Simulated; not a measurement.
Coupled-cluster diagnostics for closo-1,6-C2B4 (C₂H₆B₄).

Geometry of the singlet (PBE-D4/def2-SVP):

```xyz
12

C     0.121    0.231    1.057
B    -0.818    0.894   -0.101
B    -0.889   -0.783    0.272
C    -0.121   -0.231   -1.057
B     0.889    0.783   -0.273
B     0.818   -0.893    0.101
H     0.242    0.463    2.121
H    -1.625    1.775   -0.202
H    -1.766   -1.556    0.541
H    -0.242   -0.463   -2.121
H     1.766    1.556   -0.541
H     1.625   -1.775    0.202
```

Correlated methods freeze 6 core orbitals.

Problem. Estimate the CCSD(T) correlation energy, the shares of MP2 and (T), T1 and the reference's ⟨S²⟩ for: charge 0, singlet, own geometry in def2-TZVPP; and the rough time on 4 threads of Arm Neoverse V2 on a shared host.

Solution. 
```json
{"state": "charge 0, singlet, own geometry", "basis": "def2-TZVPP", "correlation (eV)": "-22.789", "MP2 share (%)": "92.1", "(T) share (%)": "5.2", "T1": "0.008", "⟨S²⟩ (pure)": "0.00 (0.00)", "wall time": "1.8 min"}
```
Customary marks for T1 are 0.02 (closed shells), 0.045 (open shells) and about 0.05 (3d metals). T1 stays under 0.02 throughout.
